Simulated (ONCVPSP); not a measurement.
**Before and after: ONCV potential for U (Z = 92)**

- Element: U (Z = 92)
- Generator: ONCVPSP 4.0.1
- Type: optimised norm-conserving Vanderbilt (ONCV)
- Functional: PBE
- Relativity: fully relativistic
- Frozen core: [Xe] 4f14 5d10
- Valence charge: 14
- Reference configuration: 5f3 6s2 6p6 6d2 7s1
- Partial waves: 6s+7s: rc 2.25 bohr, ncon 5, nbas 10, qcut 5.2 1/bohr, 2 projectors; 6p: rc 2.55 bohr, ncon 4, nbas 8, qcut 4.7 1/bohr, 3 projectors, debl 2.7 Ha; 6d: rc 2.75 bohr, ncon 4, nbas 7, qcut 3.2 1/bohr, 1 projector; 5f: rc 1.90 bohr, ncon 4, nbas 8, qcut 8.5 1/bohr, 3 projectors, debl 1.8 Ha
- Local potential: polynomial inside 1.20 bohr (lpopt 5, dvloc0 2 Ha)
- Core correction: Teter function, fcfact 2.5, rcfact 1

Open shells are filled in proportion to 2j + 1.

Change: d: rc 3.6.

Cutoffs: the cutoffs (Ha) at which the residual kinetic energy of the hardest occupied pseudo-wave falls to 1 and 0.1 mHa per electron; they do not see the model core or the augmentation charge, which bear on the density cutoff. Errors are all-electron minus pseudo energies relative to the spin-unpolarised reference configuration.

Task: How do hardness, ghosts and transferability respond?

Result: The potential gets neither clearly harder nor softer (30 Ha and 34 Ha → 30 Ha and 34 Ha); both files keep a bound ghost (s); of the 4 tests that both files solve, the error grows in 0 and shrinks in 2 by more than 15 % and 0.3 meV (median size 2.6 → 1.2 meV).

```csv
quantity,base,changed
"cutoff, loose",30 Ha,30 Ha
"cutoff, tight",34 Ha,34 Ha
loose cutoff by channel,"s 11 Ha, p 7.3 Ha, d 4.8 Ha, f 30 Ha","s 11 Ha, p 7.3 Ha, d 4.2 Ha, f 30 Ha"
bound ghosts,s,s
GHOST(+) flags under 300 eV,"d5/2 at 9.5 eV, d3/2 at 14.6 eV, p3/2 at 97.5 eV, p1/2 at 133.3 eV","d5/2 at 10.5 eV, d3/2 at 16.1 eV, p3/2 at 97.5 eV, p1/2 at 133.3 eV"
"error for 5f3 6s2 6p6 6d1 7s2, meV [ΔE -1.97 eV]",-4.2,-2.2
"error for 5f3 6s2 6p6 6d1 7s1, meV [ΔE 4.75 eV]",-0.9,+0.2
"error for 5f3 6s2 6p6 6d1 7s0, meV [ΔE 16.80 eV]",+5.8,+5.2
"error for 5f3 6s2 6p6 6d2 7s0, meV [ΔE 6.26 eV]",+0.2,+0.1
s: phases at 2.29 bohr within 0.05 rad from the reference energy up to (Ha; the scan ends near 5),to the end of the scan,to the end of the scan
p3/2: phases at 2.58 bohr within 0.05 rad from the reference energy up to (Ha; the scan ends near 5),to the end of the scan,to the end of the scan
p1/2: phases at 2.58 bohr within 0.05 rad from the reference energy up to (Ha; the scan ends near 5),4.9,4.9
f7/2: phases at 1.93 bohr within 0.05 rad from the reference energy up to (Ha; the scan ends near 5),to the end of the scan,to the end of the scan
f5/2: phases at 1.93 bohr within 0.05 rad from the reference energy up to (Ha; the scan ends near 5),to the end of the scan,to the end of the scan
"rms error of d²Exc/dni dnj with the model core, mHa",5.85,5.86
```

 A true bound ghost makes a file unfit for plane-wave use even where its test errors are small: the radial tests pick states by their node count and pass the ghost by.

The phases are scanned on a grid, which can step over a narrow ghost, so a range of agreement may be shorter than given.

Of two timed runs behind this, the shorter needed 22 s of wall time and the longer 23 s, on one thread (processor not recorded).
